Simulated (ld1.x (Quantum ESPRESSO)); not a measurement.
Transferability test, RRKJ potential for cerium

- Element: Ce
- Generator: ld1.x (Quantum ESPRESSO) 7.5
- Type: norm-conserving RRKJ (Kleinman–Bylander form)
- Functional: PBE
- Relativity: scalar-relativistic
- Frozen core: [Kr] 4d10 4f1
- Valence charge: 11
- Reference configuration: 5s2 5p6 5d1 6s1 6p0 (charge +1)
- Partial waves: 5s (bound): rc 2.75 bohr; 5p (bound): rc 2.15 bohr; 5d (bound): rc 3.55 bohr; 5f channel at -0.15 Ry: rc 3.70 bohr
- Local potential: all-electron potential smoothed inside 3.50 bohr (lloc = -1)
- Core correction: Bessel-smoothed model core inside 1.50 bohr
- rho0: 0.02

Occupied shells without a wave of their own: 6s. They enter only through the test configuration that unscreens the potential, and ld1.x also counts them in the model core charge.

Energies are relative to the spin-unpolarised reference configuration 5s2 5p6 5d1 6s1 6p0; without spin polarisation the order of configurations can differ from experiment.

ld1.x takes every shell without a wave as core, so the model core holds the 6s electrons as well and exchange and correlation see them twice. This cancels in the reference configuration, but the file is broken for other ones, and its errors say nothing about a proper core correction.

```tsv
valence configuration	charge	ΔE all-electron (eV)	error AE − PS (meV)
5s2 5p6 5d1 6s2 6p0	0	-6.070	-205
5s2 5p6 5d1 6s0 6p0	+2	11.081	+38
5s2 5p6 5d0 6s0 6p0	+3	30.260	-97
5s2 5p6 5d2 6s0 6p0	+1	0.167	+122
5s2 5p6 5d2 6s1 6p0	0	-5.177	-32
5s2 5p6 5d1 6s0 6p1	+1	3.050	-59
5s2 5p6 5d0 6s2 6p1	0	-3.775	-429
```

Levels in the configuration 5s2 5p6 5d2 6s1 6p0:

| level | all-electron (eV) | pseudo (eV) |
| --- | --- | --- |
| 5s | -38.995 | -38.964 |
| 5p | -21.750 | -21.700 |
| 5d | -2.111 | -2.038 |
| 6s | -3.195 | -2.971 |

Cost: the run behind this took 1.7 s of wall time on one thread (processor not recorded).
